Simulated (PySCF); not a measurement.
Telling isomers of C$_{7}$H$_{13}$FSi apart by NMR

PySCF 2.14.0 with density-fitted response routines calculation with NMR shieldings at PBE0/pcSseg-1/GIAO and structure optimised with GFN2-xTB; no solvent model, one computed conformer, rapidly exchanging positions averaged, no relativistic terms.

Shifts are taken against calculated references (same method and geometry level): TMS for 1H (σ = 31.72 ppm), 13C (σ = 186.93 ppm). Splittings of carbon signals by F and P are missing where no couplings were computed. Where no couplings were computed, multiplicities follow the n + 1 count of equivalent neighbours, and m marks all less simple cases (inequivalent or close neighbours, rings, F or P nearby). Shifts are as computed. Against solution values, carbons near 30 ppm lie about +3 ppm off and those near 130 ppm about +5 ppm. Of 1309 compounds with measured shifts, 239 miss one by over three times the rms of a fit or turn the order of signals round; such compounds aren't used in these exercises.

(1) Tabulate the signals of `C/C(=C(/[SiH3])CF)C1CC1`, `C=C[Si@@H]1CC[C@@H]1[C@@H](C)F` and their relative energies.

(2) What is the quickest way to tell C/C(=C(/[SiH3])CF)C1CC1 from C=C[Si@@H]1CC[C@@H]1[C@@H](C)F?

## Answers

(1) 
```json
{"SMILES": "C/C(=C(/[SiH3])CF)C1CC1", "carbon types": "2×C 1×CH 3×CH2 1×CH3", "δC": "154.9, 132.9, 88.8, 22.3, 13.7, 6.6", "δH": "5.38 (m, 2H), 4.31 (s, 3H), 1.86 (m, 1H), 1.12 (s, 3H), 0.70 (m, 2H), 0.53 (m, 2H)", "E rel. (kcal/mol)": "19.1"}
{"SMILES": "C=C[Si@@H]1CC[C@@H]1[C@@H](C)F", "carbon types": "3×CH 3×CH2 1×CH3", "δC": "145.8, 143.3, 95.4, 40.1, 24.1, 23.9, 10.3", "δH": "7.02 (m, 1H), 6.42 (m, 1H), 6.24 (m, 1H), 5.20 (m, 1H), 4.83 (m, 1H), 2.56 (m, 1H), 2.40 (m, 1H), 1.87 (m, 1H), 1.47 (m, 1H), 1.37 (m, 1H), 1.20 (m, 3H)", "E rel. (kcal/mol)": "0.0"}
```

Energies are electronic energies at PBE0/pcSseg-1 on these geometries, without zero-point or thermal terms, each for the one conformer computed, which needn't be the lowest.

(2) Count the carbon signals: 6 against 7. The first has a fully substituted alkene carbon (C) at 154.9 ppm, the second an alkene CH at 145.8 ppm. In the proton spectra the most deshielded non-exchanging signals are 5.38 (m, 2H) and 7.02 (m, 1H).

Run times: two timed runs behind this (PBE0/pcSseg-1 NMR shielding; inputs of 22 atoms) took 1.8 min of wall time each, on one thread of Arm Neoverse N1. The hosts were shared with other jobs, which can slow a run.
